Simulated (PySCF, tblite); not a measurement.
Isomers of C2H3ClF2O2S, one GFN2-xTB conformer each. Single-point energies are computed at PBE0/pcSseg-1 (PySCF, gas phase, no added dispersion term), electronic only.

```json
{"SMILES": "O=S(=O)(Cl)[C@@H](F)CF", "GFN2-xTB relative energy (kcal/mol)": "7.4"}
{"SMILES": "CC(F)(F)S(=O)(=O)Cl", "GFN2-xTB relative energy (kcal/mol)": "0.0"}
```

Conformers: `[O:1]=[S:2](=[O:3])([Cl:4])[C@@H:5]([F:6])[CH2:7][F:8]` with O1–S2–C5–F6 -73°, S2–C5–C7–F8 50°; `[CH3:1][C:2]([F:3])([F:4])[S:5](=[O:6])(=[O:7])[Cl:8]` with C1–C2–S5–O6 48°.

Task: What does PBE0/pcSseg-1 give for the same structures?

Result: 
```csv
SMILES,PBE0/pcSseg-1 E (Eh),PBE0/pcSseg-1 (kcal/mol),GFN2-xTB (kcal/mol),point group
CC(F)(F)S(=O)(=O)Cl,-1285.67342,0.0,0.0,C1
O=S(=O)(Cl)[C@@H](F)CF,-1285.65156,13.7,7.4,C1
```

Both levels put the same isomer lowest. As drawn, the lower has two fluorines on one carbon, which the higher lacks.

Task: Which frontier levels, dipoles and rotational constants go with these structures?

Result: 
| SMILES | HOMO (eV, PBE0/pcSseg-1) | LUMO (eV) | dipole (D) | A, B, C (MHz) |
| --- | --- | --- | --- | --- |
| CC(F)(F)S(=O)(=O)Cl | -9.48 | -1.67 | 3.89 | 2043, 1334, 1184 |
| O=S(=O)(Cl)[C@@H](F)CF | -9.30 | -1.65 | 4.02 | 2311, 1240, 976.2 |

Task: What happens when harmonic zero-point energies from GFN2-xTB frequencies are added?

Result: 
| SMILES | ZPE (kcal/mol) | electronic (kcal/mol) | with ZPE (kcal/mol) |
| --- | --- | --- | --- |
| CC(F)(F)S(=O)(=O)Cl | 36.5 | 0.0 | 0.0 |
| O=S(=O)(Cl)[C@@H](F)CF | 36.8 | 13.7 | 14.1 |

The zero-point energies span 0.3 kcal/mol. The order is unchanged.

Task: As an exercise, what shares would exp(−E/RT) give at 2000 K from these electronic energies alone (no entropy, no degeneracies)?

Result: RT = 3.974 kcal/mol: CC(F)(F)S(=O)(=O)Cl 96.9 %, O=S(=O)(Cl)[C@@H](F)CF 3.1 %.

Wall times with 11 atoms in the input: PBE0/pcSseg-1 NMR shielding in PySCF (2 runs), 22 to 37 s each. They ran on one thread of Arm Neoverse N1 or Arm Neoverse V2. The hosts were shared with other jobs, which can slow a run.
